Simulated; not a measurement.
All-electron atom: Fl in [Rn] 5f14 6d10 7s2 7p2 (a chosen configuration; the ground configuration is not known).

All-electron calculation, scalar-relativistic Kohn-Sham, LDA (Slater exchange, Perdew-Zunger correlation), spin-polarised, spherical densities, finite nucleus; open shells are filled with parallel spins first (spin-orbit coupling, left out, can overturn this in heavy ions); Fermi nuclear charge, rms radius 6.1 fm (estimated from 0.836 A^(1/3) + 0.57 fm). Program: a radial shooting solver on a logarithmic mesh with Libxc functionals.

Energy parts (Ry):
| part | energy |
|---|---|
| total | -98415.0347 |
| kinetic | 132322.5099 |
| electron-nucleus | -264177.0275 |
| Hartree | 34806.4999 |
| exchange-correlation | -1367.0170 |

Orbitals (lengths in bohr, moments of r in powers of bohr; r(max) is where P^2 peaks):
orbital,occ.,eigenvalue (Ry),r(max)
1s up,1,-14823.30,0.005014
1s down,1,-14823.30,0.005014
2s up,1,-3045.168,0.03310
2s down,1,-3045.167,0.03310
2p up,3,-2258.383,0.03108
2p down,3,-2258.382,0.03108
3s up,1,-819.8640,0.09621
3s down,1,-819.8635,0.09621
3p up,3,-610.5533,0.1055
3p down,3,-610.5528,0.1055
3d up,5,-488.0615,0.08758
3d down,5,-488.0611,0.08758
4s up,1,-236.3459,0.2134
4s down,1,-236.3453,0.2134
4p up,3,-168.6751,0.2407
4p down,3,-168.6745,0.2407
4d up,5,-122.1446,0.2437
4d down,5,-122.1440,0.2437
4f up,7,-79.57219,0.2048
4f down,7,-79.57157,0.2048
5s up,1,-62.54592,0.4241
5s down,1,-62.54486,0.4241
5p up,3,-39.84399,0.4888
5p down,3,-39.84288,0.4888
5d up,5,-22.76747,0.5371
5d down,5,-22.76606,0.5371
5f up,7,-7.23816,0.5885
5f down,7,-7.23632,0.5885
6s up,1,-11.96565,0.8342
6s down,1,-11.96294,0.8342
6p up,3,-5.71346,1.015
6p down,3,-5.71036,1.015
6d up,5,-1.27400,1.295
6d down,5,-1.25933,1.293
7s up,1,-1.16812,1.890
7s down,1,-1.12663,1.878
7p up,2,-0.27740,2.843
7p down,0,-0.21011,2.808

The highest occupied level is 7p up at -3.774 eV. Summed over all electrons, <r^2> = 92.58 bohr^2, which gives a Langevin (diamagnetic) susceptibility term of -73.3 x 10^-6 cm^3/mol. Spin moment in Bohr magnetons: 2. The spin density at the nucleus is -86.31 e/bohr^3 (1s -2.08, 2s 0.88, 3s 0.39, 4s -0.03, 5s 0.11, 6s 0.35, 7s -85.91). The density falls to 0.001 e/bohr^3 at r = 4.83 bohr. The electron density at the nucleus is 4.863e+07 e/bohr^3 (large components only).

The run behind this took 0.39 s on one thread (processor not recorded).
